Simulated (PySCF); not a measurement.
Species: Ag(CO)(SeMe), C2H3AgOSe (singlet state).
Structure used (PBE0-D3(BJ)/def2-SVP), in Å, numbered top down from 1:
```
atom  x, y, z in Å
Ag1    0.6671   -0.2302    1.3607
C2     0.3442   -1.2893    3.0606
O3     0.1621   -1.8762    4.0066
Se4    1.1383    1.0762   -0.6058
C5    -0.3714    0.6299   -1.7773
H6    -0.2996   -0.4057   -2.1328
H7    -0.3083    1.3080   -2.6391
H8    -1.3324    0.7873   -1.2729
```

The closed-shell ground state was solved at several levels (PySCF, density fitting, gas phase). Atoms past krypton carry effective core potentials; spin–orbit coupling is left out.

| level | basis functions | HOMO (eV) | LUMO (eV) | gap (eV) | dipole (D) |
| --- | --- | --- | --- | --- | --- |
| CAM-B3LYP/def2-SVPD | 162 | -6.77 | -1.50 | 5.27 | 4.84 |
| B3LYP/pcSseg-1 (def2-TZVP on Ag) | 147 | -5.41 | -2.66 | 2.75 | 3.87 |

(1) What might PBE0/pcSseg-1 (def2-TZVP on Ag) (147 basis functions) give for the same quantities?

(2) Over all these levels, which gives the widest orbital gap and which the narrowest?

(3) How far do the dipole and the HOMO energy spread over the levels?

## Answers

(1) HOMO -5.59 eV, LUMO -2.45 eV, gap 3.14 eV, dipole 4.25 D.

(2) CAM-B3LYP/def2-SVPD (range-separated hybrid) has the widest, 5.27 eV, and B3LYP/pcSseg-1 (def2-TZVP on Ag) (global hybrid, 20 % exact exchange) the narrowest, 2.75 eV. Functional and basis both differ between the two, so the spread mixes both effects.

(3) The dipole runs from 3.87 to 4.84 D (mean 4.32 D) and the HOMO from -6.77 to -5.41 eV.

Wall times with 8 atoms in the input: B3LYP/pcSseg-1 Ag:def2-TZVP NMR shielding, 17 s; PBE0/pcSseg-1 Ag:def2-TZVP NMR shielding, 23 s; TDDFT CAM-B3LYP/def2-SVPD, 90 s. They ran on one thread (processor not recorded). Each time covers all that its run computed.
